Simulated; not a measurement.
The gradient vanishes at this geometry of Se2F2 (point group C2v).

```xyz
4

Se    -0.8680     0.0000    -1.2068
Se    -0.8680     0.0000     1.2068
F      0.8680     0.0000    -1.3714
F      0.8680     0.0000     1.3714
```
Charge 0, spin multiplicity 1.

Question: A frequency calculation with frozen-core MP2/def2-TZVP, restricted follows. What does it show?

Answer: First-order saddle, 176i cm⁻¹. Vibrational wavenumbers (cm⁻¹): 176i, 166, 216, 285, 685, 705. The lowest imaginary mode moves mainly F4, F3. Stepping along it and relaxing lowers the energy by 112.4 kJ/mol: the network is kept, and the end is a twisted (dihedral 89°) chain F–Se–Se–F, SMILES F[Se][Se]F (that point against this one: Se–Se 2.18 against 2.41 Å; sorted bond angles differing by up to 9°; F–Se–Se–F torsions 89° against 0°), and the point group is then C2 (minimum).
